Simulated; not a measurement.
Program: an electronic-structure code.

Input file:

```yaml
crystal:
  periodic: [false, false, false]
  atoms:
    - { symbol: Al, position_ang: [-0.3203, -0.5892, 0.1429] }
    - { symbol: O, position_ang: [-0.4041, 1.3384, -0.8713] }
    - { symbol: "N", position_ang: [-1.4529, -0.6066, 1.5053] }
    - { symbol: "N", position_ang: [0.0747, -1.673, -1.1944] }
    - { symbol: H, position_ang: [1.9151, 1.0382, 0.3696] }
    - { symbol: F, position_ang: [1.5317, 0.0525, 0.9304] }
    - { symbol: H, position_ang: [0.7639, 1.8127, -0.7163] }
    - { symbol: F, position_ang: [1.8842, 2.0135, -0.3246] }
    - { symbol: H, position_ang: [-1.0318, 1.9915, -0.5751] }
    - { symbol: H, position_ang: [-1.2801, -0.1488, 2.389] }
    - { symbol: H, position_ang: [-2.2346, -1.2335, 1.6133] }
    - { symbol: H, position_ang: [0.091, -2.6801, -1.2126] }
    - { symbol: H, position_ang: [0.4631, -1.3157, -2.0562] }
magnetization:
  spin_polarized: true
basis:
  gaussian: { orbitals: STO-3G }
hamiltonian:
  xc: b3lyp
  dispersion: d4
md:
  timestep: 0.5
  n_steps: 25
  ensemble: nve
  temperature: 600.0
  initial_velocities: maxwell_boltzmann
  seed: 351130
  masses: [{ species: Al, mass: 0.0 }]
```

Command:

```bash
$ dft run input.yaml --threads 1 --pin off --max-ram 2048MiB --backend cpu --events-out ev --progress --plain --runs-dir out
```

**Question.** What happens when this is run?

**Answer.** The input was rejected before any iteration.

```
Error: invalid value for `md.masses[].mass`: must be finite and > 0; got 0 u
```

The B3LYP-D4/STO-3G dynamics run behind this (13 atoms in its input) lasted 0.02 s of wall time on one thread of Arm Neoverse V1. The host was shared, so the time is rough. The program was a development build.
